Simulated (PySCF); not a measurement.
Identify the unknown among the candidates.

All candidates are C3H10FNSi2.

| technique | computed result |
| --- | --- |
| 1H NMR | chemical shifts (computed TMS as zero) by class: 6.10 (1 H), 5.82 (1 H), 5.53 (1 H), 3.85 (3 H), 2.12 (1 H), 2.00 (1 H), 0.57 (2 H) ppm [GIAO PBE0/pcSseg-1] |
| UV, first state | lowest singlet excitation: 5.68 eV (218 nm, f = 0.004) [TDDFT B3LYP/def2-SVPD] |
| Triplet | lowest triplet excitation (Tamm–Dancoff): 4.00 eV [TDA B3LYP/def2-SVPD] |
| Polarisability | 96.4 au [B3LYP/def2-SVPD] |
| Dipole | 1.90 D [B3LYP/def2-SVPD] |
| Rotational structure | rotational constants A, B, C: 2.847, 0.955, 0.852 GHz [GFN2-xTB] |
| NMR, other nuclei | isotropic shieldings of nuclei other than C and H, by class: 251 (1 N), 360 (1 F), 367 (1 Si), 414 (1 Si) ppm [GIAO PBE0/pcSseg-1] |
| 13C NMR | chemical shifts (computed TMS as zero) by class: 152.9 (1 C), 134.4 (1 C), 19.5 (1 C) ppm [GIAO PBE0/pcSseg-1] |

Gas-phase values; electronic properties from PySCF, density fitting. Levels stand in brackets. One conformer (not necessarily the lowest) at the GFN2-xTB geometry, without solvent, vibrations or thermal averaging. NMR classes are plain means over equivalent atoms (diastereotopic ones count apart unless rotation or inversion swaps them), as if these changed places fast.

Task: Which candidate is it?
A. `C/C=C/N([SiH3])[SiH2]F`
B. `C=N[Si@@H]([SiH3])CCF`
C. `FC[C@H]1C[SiH2]N[SiH2]1`
D. `C=C(C[SiH3])[Si@H](N)F`

Result: D. It is `C=C(C[SiH3])[Si@H](N)F`. Numbering: `[CH2:1]=[C:2]([CH2:3][SiH3:4])[Si@H:5]([NH2:6])[F:7]`. Its formula, C3H10FNSi2, gives 1 degree of unsaturation: 0 rings and 1 π bond in the structure found. 3 carbons fall into 3 classes; from least to most shielded: fully substituted alkene carbon [C2] (152.9 ppm), terminal =CH2 carbon [C1] (134.4 ppm), sp3 carbon bound to silicon [C3] (19.5 ppm). Hydrogen classes from least to most shielded: 1 H on a terminal =CH2 carbon, C1 (6.10 ppm), 1 H on a terminal =CH2 carbon, C1 (5.82 ppm), 1 H on a fluorine-bound silicon, Si5 (5.53 ppm), 3 H on an SiH3 silicon, Si4 (3.85 ppm), 1 H on an sp3 carbon bound to silicon, C3 (2.12 ppm), 1 H on an sp3 carbon bound to silicon, C3 (2.00 ppm), 2 H on a silicon-bound nitrogen, N6 (0.57 ppm, a mean of values up to 0.5 ppm apart in this geometry). The other shieldings belong to: 251 ppm, silicon-bound nitrogen [N6]; 360 ppm, silicon-bound fluorine [F7]; 367 ppm, fluorine-bound silicon [Si5]; 414 ppm, SiH3 silicon [Si4]. S1 is mainly HOMO−1→LUMO (weight 0.72); the largest Löwdin shares of the orbital it empties are 0.52 on the silicon-bound nitrogen, 0.13 on the fluorine-bound silicon, 0.08 on an Si–H hydrogen and 0.07 on the fully substituted alkene carbon, of the orbital it fills 0.30 on the terminal =CH2 carbon, 0.27 on the fully substituted alkene carbon, 0.11 on the fluorine-bound silicon and 0.05 on a vinylic hydrogen. The optimised geometry has point group C1 and is an asymmetric top.

The others, at the same levels:
- `C/C=C/N([SiH3])[SiH2]F` fails: its computed 13C shifts are 133.4 (1 C), 110.3 (1 C), 19.4 (1 C) ppm, 1H shifts are 5.98 (1 H), 5.24 (2 H), 5.04 (1 H), 4.68 (3 H), 1.89 (3 H) ppm and rotational constant A is 2.999 GHz (against 2.847 GHz).
- `C=N[Si@@H]([SiH3])CCF` fails: its computed 13C shifts are 172.0 (1 C), 83.5 (1 C), 23.4 (1 C) ppm, 1H shifts are 8.78 (1 H), 8.65 (1 H), 5.36 (1 H), 5.29 (1 H), 5.19 (1 H), 3.39 (3 H), 1.37 (1 H), 0.95 (1 H) ppm and rotational constant A is 1.921 GHz (against 2.847 GHz).
- `FC[C@H]1C[SiH2]N[SiH2]1` fails: its computed 13C shifts are 91.9 (1 C), 28.1 (1 C), 9.4 (1 C) ppm, 1H shifts are 5.20 (1 H), 5.11 (1 H), 5.07 (1 H), 5.07 (1 H), 4.89 (1 H), 4.63 (1 H), 1.94 (1 H), 0.95 (1 H), 0.53 (1 H), -0.52 (1 H) ppm and rotational constant A is 3.354 GHz (against 2.847 GHz).

Each candidate is one conformer, not necessarily the lowest. Dipoles, sizes and rotational constants follow the conformer. The torsions of the flexible species, by atom-mapped SMILES:
- `[CH2:1]=[C:2]([CH2:3][SiH3:4])[Si@H:5]([NH2:6])[F:7]`: C1–C2–C3–Si4 -90°, C1–C2–Si5–N6 -5°, H–N6–Si5–C2 -158°, H–N6–Si5–C2 62°
- `[CH3:1]/[CH:2]=[CH:3]/[N:4]([SiH3:5])[SiH2:6][F:7]`: C2–C3–N4–Si5 11°, C3–N4–Si6–F7 175°
- `[CH2:1]=[N:2][Si@@H:3]([SiH3:4])[CH2:5][CH2:6][F:7]`: C1–N2–Si3–Si4 107°, N2–Si3–C5–C6 -69°, Si3–C5–C6–F7 -64°

The conformers of `FC[C@H]1C[SiH2]N[SiH2]1` aren't listed.

Run times: 8 timed runs behind this (inputs of 17 atoms) took 27 s to 1.7 min of wall time each (median 43 s), on one thread of various AMD EPYC, Arm Neoverse and Intel Xeon processors. Of these: PBE0/pcSseg-1 NMR shielding (4 runs), 27 to 65 s each; TDDFT PBE0/def2-SVPD (2 runs), 36 s to 1.7 min each; TDDFT B3LYP/def2-SVPD, 1.7 min. This isn't a like-for-like benchmark. The hosts were shared with other jobs, which can slow a run.
